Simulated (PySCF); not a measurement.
# Nuclear quadrupole coupling in [Ir(CO)6]3+

Compound: [Ir(CO)6]3+, C6IrO6 (charge +3 and singlet state).
Geometry (PBE0-D3(BJ)/def2-SVP, Å), atoms numbered from 1 in this order:
```
atom  x, y, z in Å
Ir1    0.003   -0.003    0.002
C2    -0.019   -0.016    2.057
O3    -0.031   -0.023    3.169
C4     0.023    0.008   -2.053
O5     0.031    0.014   -3.165
C6     2.059    0.000    0.022
O7     3.171    0.002    0.033
C8    -2.052   -0.007   -0.018
O9    -3.164   -0.009   -0.027
C10   -0.001    2.051    0.011
O11   -0.002    3.163    0.017
C12    0.006   -2.060   -0.009
O13    0.006   -3.172   -0.016
```

Field gradients from the PBE0/pcSseg-1 (def2-TZVP on Ir) density (PySCF, non-relativistic but for the core potentials past Kr), principal values in atomic units, ordered |Vxx| ≤ |Vyy| ≤ |Vzz|:

```
atom     Vxx     Vyy      Vzz
  O3  0.3807  0.3809  -0.7616
  O5  0.3806  0.3807  -0.7613
  O7  0.3807  0.3809  -0.7616
  O9  0.3806  0.3807  -0.7613
 O11  0.3804  0.3805  -0.7610
 O13  0.3810  0.3811  -0.7622
```

**Question.** Find the asymmetry η = (Vxx − Vyy)/Vzz and the couplings χ = eQV/h (234.96 MHz × Q in barn × V in au), with Q(17O) = −0.0256 b.

**Answer.** 
```
atom         environment  nucleus     η  χzz (MHz)  χxx (MHz)  χyy (MHz)
  O3  oxygen bonded to C      17O  0.00      4.581     -2.290     -2.291
  O5  oxygen bonded to C      17O  0.00      4.580     -2.289     -2.290
  O7  oxygen bonded to C      17O  0.00      4.581     -2.290     -2.291
  O9  oxygen bonded to C      17O  0.00      4.579     -2.289     -2.290
 O11  oxygen bonded to C      17O  0.00      4.577     -2.288     -2.289
 O13  oxygen bonded to C      17O  0.00      4.584     -2.292     -2.293
```

The gradient is axial or nearly so (η below 0.05) at O3, O5, O7, O9, O11 and O13. The tensor is traceless: Vxx + Vyy + Vzz = 0.

**Question.** What is Vzz at O11 in SI units (1 au = 9.71736 × 10²¹ V/m²)?

**Answer.** -0.7610 au = -7.394 × 10²¹ V/m².

The ion is multiply charged and computed without counter-ions or solvent. Atoms past krypton carry effective core potentials; spin–orbit coupling is left out. With a basis this small, the couplings can be 20 % off.

The run behind these numbers computed NMR shieldings as well. The run took 2.8 min (grids of density and orbitals included) on one thread, AMD EPYC (x86_64), no GPU, shared host with 64 logical CPUs at a one-minute load of 56, and the process peaked at 1.3 GiB of memory.
